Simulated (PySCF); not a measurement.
Si(Cl)(F)2(NCO) (CClF2NOSi), SMILES F[Si](Cl)(F)N=C=O. Atoms are numbered in the order given.

```xyz
7

O      0.4257     3.4553     0.0000
C      0.1546     2.3223     0.0000
N     -0.1363     1.1553     0.0000
Si    -0.3697    -0.5105     0.0000
F     -1.2183    -0.9325     1.2905
F     -1.2183    -0.9325    -1.2905
Cl     1.3956    -1.5136     0.0000
```

Geometry optimised at B3LYP-D3(BJ)/def2-SVP. This is a generated structure with no PubChem entry under its InChIKey; it may be hypothetical. The values are those of a single conformer.

Two levels are set side by side: PBE/pcSseg-1 (PySCF) and B3LYP/pcSseg-1 (PySCF). GIAO shifts against CFCl3 (¹⁹F), H2O (¹⁷O), HCl (³⁵Cl), NH3 (¹⁵N), TMS (²⁹Si), TMS (¹³C) at the same level; non-relativistic, no solvent, atoms listed together averaged. Without spin–orbit terms, shifts of atoms bonded to Cl or Br come out too high at both levels. Differences are taken from unrounded values.

```tsv
quantity	B3LYP
δ(¹⁷O) of O1 (ppm)	154.5
δ(¹³C) of C2 (ppm)	124.8
δ(¹⁵N) of N3 (ppm)	49.9
δ(²⁹Si) of Si4 (ppm)	-83.4
δ(¹⁹F) of F5, F6 (ppm)	-133.7
δ(³⁵Cl) of Cl7 (ppm)	57.2
```

Task: What does PBE give, and how far is it from B3LYP? (The exact figures need the calculation; the answer reports its results.)

Result: 
| quantity | PBE | PBE minus B3LYP |
|---|---|---|
| δ(¹⁷O) of O1 (ppm) | 157.8 | 3.3 |
| δ(¹³C) of C2 (ppm) | 120.4 | -4.4 |
| δ(¹⁵N) of N3 (ppm) | 55.2 | 5.3 |
| δ(²⁹Si) of Si4 (ppm) | -79.2 | 4.2 |
| δ(¹⁹F) of F5, F6 (ppm) | -144.8 | -11.0 |
| δ(³⁵Cl) of Cl7 (ppm) | 79.1 | 21.9 |

Rough cost on one machine, each run with all the roots and properties that it gave: B3LYP against PBE within a factor of 2.
